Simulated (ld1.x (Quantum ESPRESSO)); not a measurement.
# Scattering properties, PAW potential for thallium

ld1.x (Quantum ESPRESSO) 7.5 input, shortened:

```
&input
   title='Tl', zed=81., rel=1, dft='WC', iswitch=3,
   config='[Xe] 4f14 5d10 6s1 6p2'
 /
 &inputp
   pseudotype=3, lpaw=.true., tm=.true., lloc=-1, rcloc=1.70,
   nlcc=.true., rcore=1.10,
   which_augfun='BESSEL', rmatch_augfun=0.90
 /
6
5S  1  0   2.00   0.00  1.10  1.45  0.0
6S  2  0   1.00   0.00  1.10  1.45  0.0
5P  2  1   6.00   0.00  1.50  1.85  0.0
6P  3  1   2.00   0.00  1.50  1.85  0.0
5D  3  2  10.00   0.00  1.90  2.15  0.0
5D  3  2   0.00   2.35  1.90  2.15  0.0
 &test
   configts(1)='5s2 5p6 5d10 6s1 6p2'
 /
```

The phase is arctan(r·u′/u) with u = r·R(r), unwrapped; energies in Ry, scanned from -12 to 5 Ry. A pole is an energy at which the radial function vanishes at the test radius. The pseudo phase is shifted by a multiple of π to meet the all-electron one at the reference energy, and phase errors are pseudo minus all-electron; the curves can meet again beyond the range given. Levels narrower than the energy grid can be missing from the lists of poles. n/a: not evaluated, since a narrow level or a reset projector energy made the automatic matching unsafe.

| channel | radius (bohr) | reference energy (Ry) | poles, all-electron | poles, pseudo | unbroken range about the reference energy with phases within 0.05 rad | phase error 1 Ry above the reference energy (rad) |
| --- | --- | --- | --- | --- | --- | --- |
| s | 2.34 | -0.80 | 1.74 | 1.75 | n/a | n/a |
| p | 2.34 | -0.23 | -5.68, 3.90 | -5.68, -0.64, 2.45 | -0.5 to 0.1 | -0.173 |
| d | 2.34 | -1.27 | -0.89 | -0.89 | the whole range | -0.002 |

The ghost test of this file was not conclusive. Its overlap operator is not positive definite in a basis up to 400 Ry (lowest eigenvalue p -5.03), so the file is unfit for use: the generalised eigenproblem breaks down once the basis is large enough, and its test numbers describe a broken file.

Phases in the d channel:

```
E (Ry)  all-electron  pseudo
-12.00         1.446   1.445
-11.52         1.443   1.443
-11.04         1.440   1.440
-10.56         1.437   1.437
-10.08         1.434   1.433
 -9.60         1.430   1.430
 -9.12         1.426   1.426
 -8.64         1.422   1.421
 -8.16         1.417   1.417
 -7.68         1.413   1.412
 -7.20         1.407   1.406
 -6.72         1.401   1.400
 -6.24         1.393   1.392
 -5.76         1.385   1.384
 -5.28         1.375   1.374
 -4.80         1.364   1.363
 -4.32         1.350   1.348
 -3.84         1.332   1.330
 -3.36         1.307   1.305
 -2.88         1.270   1.268
 -2.40         1.203   1.200
 -1.92         1.018   1.014
 -1.44        -0.504  -0.506
 -0.96        -1.534  -1.534
 -0.48        -1.691  -1.693
  0.00        -1.771  -1.773
  0.48        -1.839  -1.841
  0.96        -1.916  -1.918
  1.44        -2.024  -2.025
  1.92        -2.206  -2.207
  2.40        -2.574  -2.574
  2.88        -3.281  -3.288
  3.36        -3.937  -3.953
  3.84        -4.259  -4.279
  4.32        -4.420  -4.442
  4.80        -4.513  -4.539
```

Time and hardware: the run behind this took 3.3 s of wall time on one thread (processor not recorded).
